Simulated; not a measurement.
Polarisabilities and homonuclear dispersion coefficients (atomic units). Code: a radial shooting solver on a logarithmic mesh with Libxc functionals. Model: scalar-relativistic Kohn-Sham, LDA (Slater exchange, Perdew-Wang correlation), spin-polarised, spherical densities, finite nucleus; open shells are filled with parallel spins first (spin-orbit coupling, left out, can overturn this in heavy ions); Fermi nuclear charge, rms radius of each element as measured or else 0.836 A^(1/3) + 0.57 fm. Response by self-consistent Sternheimer equations with the Hartree and adiabatic LDA kernel, the relativistic mass of each level held fixed and spin-orbit coupling left out. For heavy and open-shell atoms this level of theory can miss by tens of per cent. "Uncoupled" leaves out the induced potential. Quadrupole and octupole values are given only where no p, d or f shell is open.

Sr: configuration [Kr] 5s2; alpha1 (bohr^3) 178.4; alpha1, uncoupled 326.1; alpha2 (bohr^5) 4482; alpha3 (bohr^7) 110000; C6 2755; C8 348500; recommended alpha1 197.2 +/- 0.2
Br3+: configuration [Ar] 3d10 4s2 4p2; alpha1 (bohr^3) 5.875; alpha1, uncoupled 9.438; C6 22.21
Cl3+: configuration [Ne] 3s2 3p2; alpha1 (bohr^3) 4.300; alpha1, uncoupled 7.201; C6 11.59
Dy2+: configuration [Xe] 4f10; alpha1 (bohr^3) 9.250; alpha1, uncoupled 23.29; C6 46.05
Np3+: configuration [Rn] 5f4; alpha1 (bohr^3) 10.49; alpha1, uncoupled 22.27

Recommended values: Schwerdtfeger and Nagle, table of static dipole polarisabilities (2023 update), measured or computed.

Timing: 5 timed runs behind this took 0.46 to 2.2 s of wall time each (median 1.1 s), on one thread (processor not recorded).
